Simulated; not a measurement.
# Cost against result

Saddle point of C3H11FSi, singlet (C₃H₁₀Si (C[SiH](C)C) + HF → C₃H₉FSi (C[Si](C)(C)F) + H₂; bonds formed: Si1–F7, H2–H6; bonds broken: Si1–H2, H6–F7), PBE0-D4/def2-TZVP structure:

```
16
angstrom
Si 0.1444 0.1571 0.0226
H 1.8442 0.3519 0.3449
C 0.5592 -1.6802 0.1522
C -0.4185 0.4156 -1.7311
C -1.0156 0.5056 1.4338
H 1.5784 1.2492 0.2660
F 0.7109 2.0931 0.0716
H 1.2889 -1.9879 -0.6017
H 0.9599 -1.9397 1.1358
H -0.3510 -2.2699 -0.0040
H -0.9589 1.3560 -1.8412
H 0.4457 0.4489 -2.4003
H -1.0523 -0.4152 -2.0521
H -0.4551 0.5798 2.3696
H -1.7339 -0.3109 1.5441
H -1.5464 1.4467 1.2900
```

Barriers are electronic and count from the start structure reached by relaxing down the imaginary mode.

Computed with an electronic-structure code (basis: as named in each row); correlated methods freeze the cores. B3LYP uses VWN-RPA correlation. Extrapolation: Hartree–Fock as exp(−7.88 √X), correlation as X^−2.97.

Times are rough, for one single point on 8 threads of a shared host (Arm Neoverse V1).

The estimate by CCSD(T) at an estimated basis limit (MP2 extrapolated from triple and quadruple zeta, plus CCSD(T) − MP2 in triple zeta) is 1.498 eV.

```csv
method,basis,time (s),barrier (eV),method less estimate
HF,STO-3G,under 1,3.755,2.258
PBE-D4,STO-3G,under 1,1.361,-0.137
SPW92,def2-SVP,under 1,0.807,-0.690
B3LYP-D4,6-31G,under 1,1.410,-0.088
PBE-D4,def2-SVP,under 1,1.079,-0.419
PBE0-D4,def2-SVP,under 1,1.306,-0.191
SPW92,def2-TZVPP,1,0.933,-0.565
PBE-D4,def2-TZVPP,2,1.202,-0.296
BLYP-D4,def2-TZVPP,2,1.302,-0.196
B3LYP-D4,def2-TZVPP,2,1.432,-0.066
BHLYP-D4,def2-TZVPP,2,1.617,0.119
PBE0-D4,def2-TZVPP,3,1.384,-0.114
CAM-B3LYP-D4,def2-TZVPP,3,1.429,-0.068
wB97M-V,def2-SVP,3,1.287,-0.211
r2SCAN-D4,def2-TZVPP,4,1.258,-0.240
r2SCAN0-D4,def2-TZVPP,4,1.405,-0.092
B2PLYP,def2-TZVPP,5,1.481,-0.016
PBE-QIDH,def2-TZVPP,5,1.488,-0.010
RPA on PBE,def2-TZVPP,6,1.508,0.010
wB97X-V,def2-TZVPP,6,1.434,-0.064
wB97M-V,def2-TZVPP,7,1.386,-0.111
B97M-V,def2-TZVPP,8,1.389,-0.109
CCSD(T),def2-SVP,8,1.622,0.124
MP2,def2-QZVPP,28,1.451,-0.047
CCSD(T),def2-TZVPP,300,1.540,0.042
```

All methods are single points on the PBE0-D4 structures.

The T1 diagnostic stays at or below 0.012.
